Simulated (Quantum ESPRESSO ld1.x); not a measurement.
All-electron atom: Rn56+ in [Ar] 3d10 4s2.

Method: non-relativistic Kohn-Sham, revPBE, spin-unpolarised, spherical densities, point nucleus; relativity is left out, which matters for an element this heavy; computed with ld1.x of Quantum ESPRESSO 7.5.

Energy parts (eV):
part                      energy
total                  -527424.7
kinetic                 527378.9
electron-nucleus      -1137311.2
Hartree                  89769.0
exchange-correlation     -7261.4

Orbitals (lengths in bohr, moments of r in powers of bohr):
orbital,occ.,eigenvalue (eV),<r^2>
1s,2,-90483.6,0.0004133
2s,2,-18038.8,0.006352
2p,6,-17531.2,0.004671
3s,2,-6606.26,0.03701
3p,6,-6371.64,0.03372
3d,10,-5944.93,0.02545
4s,2,-3368.72,0.1338

The highest occupied level is 4s at -3368.7 eV. For comparison, the ionisation energy in NIST's Atomic Spectra Database is 3699 eV (theoretical). In exact Kohn-Sham theory the highest level is minus the ionisation energy, but local and semilocal functionals leave it too shallow, through self-interaction and a potential that decays too fast; potentials with the right tail come closer. Summed over all electrons, <r^2> = 0.8401 bohr^2, which gives a Langevin (diamagnetic) susceptibility term of -0.665 x 10^-6 cm^3/mol. The density falls to 0.001 e/bohr^3 at r = 0.81 bohr.

Timing: the calculation behind this took 0.73 s of wall time on one thread (processor not recorded).
